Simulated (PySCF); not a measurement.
Work out the structure from these simulated measurements.

Formula: C5H10Se.

| Item | Value |
| --- | --- |
| Valence photoelectron | vertical ionisation energy: 8.11 eV [ΔSCF B3LYP/def2-SVPD] |
| Dipole | 1.62 D [B3LYP/def2-SVPD] |
| 1H NMR | chemical shifts (computed TMS as zero) by class: 2.24 (2 H), 1.99 (3 H), 0.77 (1 H), 0.51 (2 H), -0.03 (2 H) ppm [GIAO KT2/pcSseg-1] |
| NMR, other nuclei | isotropic shieldings of nuclei other than C and H, by class: 1579 (1 Se) ppm [GIAO KT2/pcSseg-1] |
| UV, strongest line | among the 10 lowest singlet transitions: S2 at 5.39 eV (230 nm, f = 0.047) [TDDFT B3LYP/def2-SVPD] |
| Rotational structure | rotational constants A, B, C: 5.168, 1.222, 1.052 GHz [PBE0-D3(BJ)/def2-SVP] |
| UV, first state | lowest singlet excitation: 4.60 eV (270 nm, f = 0.000) [TDDFT B3LYP/def2-SVPD] |
| Couplings | largest of the computed one-bond spin–spin couplings (means over like bonds): 13C–1H +169.7 (×2), 13C–1H +169.2, 13C–1H +167.0 (×2), 13C–1H +147.6 (×3), 13C–1H +145.0 (×2), 13C–13C +48.0, 13C–13C +15.3, 13C–13C +14.8 (×2) Hz [B3LYP/pcJ-1 (pcSseg-1 on Se), spin–dipole term left out] |
| 13C NMR | chemical shifts (computed TMS as zero) by class: 42.1 (1 C), 15.5 (1 C), 14.1 (1 C), 6.3 (2 C) ppm [GIAO KT2/pcSseg-1] |
| Polarisability | 89.0 au [B3LYP/def2-SVPD] |

Gas-phase values; electronic properties from PySCF, density fitting. Levels stand in brackets. Geometry: PBE0-D3(BJ)/def2-SVP, one conformer, isolated molecule. Relativistic effects, spin–orbit coupling among them, are left out although an element past zinc is present. Each NMR value is the plain mean over a class of atoms that symmetry, rotation or inversion makes alike.

**Question.** What is the compound? Reason from the data.

**Answer.** Numbering: `[CH3:1][Se:2][CH2:3][CH:4]1[CH2:5][CH2:6]1`. 5 carbons fall into 4 classes; from least to most shielded: chain sp3 carbon bound to selenium [C3] (42.1 ppm), three-membered-ring carbon [C4] (15.5 ppm), chain sp3 carbon bound to selenium [C1] (14.1 ppm), three-membered-ring carbon [C5/C6] (6.3 ppm, 2 C, up to 5.4 ppm apart in this geometry). Hydrogen classes from least to most shielded: 2 H on an sp3 carbon bound to selenium, C3 (2.24 ppm, a mean of values up to 1.1 ppm apart in this geometry), 3 H on an sp3 carbon bound to selenium, C1 (1.99 ppm, a mean of values up to 1.1 ppm apart in this geometry), 1 H on a three-membered-ring carbon, C4 (0.77 ppm), 2 H on 2 three-membered-ring carbons, C5/C6 (0.51 ppm), 2 H on 2 three-membered-ring carbons, C5/C6 (-0.03 ppm). The other shieldings belong to: 1579 ppm, selenium bonded to 2 C [Se2]. The couplings run between: +169.7 Hz, three-membered-ring carbon [C5] and its hydrogen (with 1 like pair); +169.2 Hz, three-membered-ring carbon [C4] and its hydrogen; +167.0 Hz, three-membered-ring carbon [C5] and its hydrogen (with 1 like pair); +147.6 Hz, sp3 carbon bound to selenium [C1] and its hydrogen (with 2 like pairs); +145.0 Hz, sp3 carbon bound to selenium [C3] and its hydrogen (with 1 like pair); +48.0 Hz, sp3 carbon bound to selenium [C3] and three-membered-ring carbon [C4]; +15.3 Hz, three-membered-ring carbon [C5] and three-membered-ring carbon [C6]; +14.8 Hz, three-membered-ring carbon [C4] and three-membered-ring carbon [C5] (with 1 like pair). The first electron is taken from the HOMO, whose largest Löwdin shares are 0.72 on the selenium bonded to 2 C, 0.10 on an sp3 carbon bound to selenium and 0.08 on an sp3 carbon bound to selenium. The optimised geometry has point group C1 and is an asymmetric top. Structure: `C[Se]CC1CC1`. Computed isomers that give other values at the same levels: `C[C@@H]1CC[Se]C1` (lowest singlet excitation: 4.31 eV (287 nm, f = 0.000)); `C=CC[C@@H](C)[SeH]` (rotational constant A: 3.293 GHz; this holds for the one conformer computed); `CC[Se]C1CC1` (rotational constant A: 3.563 GHz; this holds for the one conformer computed). The assignments are read from this structure; whether some other isomer fits the data as well wasn't checked. NMR values of atoms bound to Se lack the spin–orbit term that these neighbours bring.

Conformer computed: `[CH3:1][Se:2][CH2:3][CH:4]1[CH2:5][CH2:6]1`: C1–Se2–C3–C4 65°, Se2–C3–C4–C5 -162°.

Time and hardware: 7 timed runs behind this (inputs of 16 atoms) took 30 s to 1.8 min of wall time each (median 70 s), on one thread (processor not recorded). For example: KT2/pcSseg-1 NMR shielding, 30 s; TDDFT B3LYP/def2-SVPD (2 runs), 68 to 80 s each; PBE0-D3(BJ)/def2-SVP geometry optimisation (3 runs), 41 s to 1.8 min each. The times give a sense of scale, and aren't a controlled comparison.
